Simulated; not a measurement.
HO₄S, charge -1, singlet, geometry from GFN2-xTB (a state made from the parent by changing its charge) (a gas-phase anion, which may not be bound at this level); CAM-B3LYP/6-311G**.

The input:
Input:
```yaml
crystal:
  periodic: [false, false, false]
  atoms:
    - {symbol: O, position_ang: [-0.62050133, 1.34233342, -0.06705270]}
    - {symbol: S, position_ang: [-0.13544151, -0.02776763, 0.02131746]}
    - {symbol: O, position_ang: [0.02178019, -0.49165105, 1.39326587]}
    - {symbol: O, position_ang: [-0.77967893, -0.96380427, -0.87265814]}
    - {symbol: O, position_ang: [1.43686759, 0.08496572, -0.51912808]}
    - {symbol: H, position_ang: [1.69932377, 0.66953173, 0.18350485]}
basis:
  gaussian:
    orbitals: 6-311G__.json
hamiltonian:
  xc: cam_b3lyp
total_charge: -1
```
The basis file holds 6-311G** in the JSON format of the Basis Set Exchange.

Output, abridged:

```
Functional definition: CAM-B3LYP
930 factors; their error is unknown
199 factors; integrals over basis functions are off by at most 5.3e-6 eV
mean field evaluation 1: about -19031.4450 eV, gradient 7.5e1 eV
mean field evaluation 2: about -19025.5721 eV, gradient 1.0e2 eV
mean field evaluation 4: about -19040.3882 eV, gradient 3.8e0 eV
mean field evaluation 8: about -19040.3749 eV, gradient 3.4e-2 eV
mean field -19040.37486274 eV, -699.7208701761 hartree, gradient 5.4e-5 eV, S^2 0.000000; 0 other end points of the search recorded, 0 dependent functions left out
reference -19040.37496563 eV, -699.7208739572 hartree; 25, 25 occupied and 80, 80 virtual orbitals, 930 factors
Total energy: -19040.37496563 eV, -699.7208739572 hartree
```
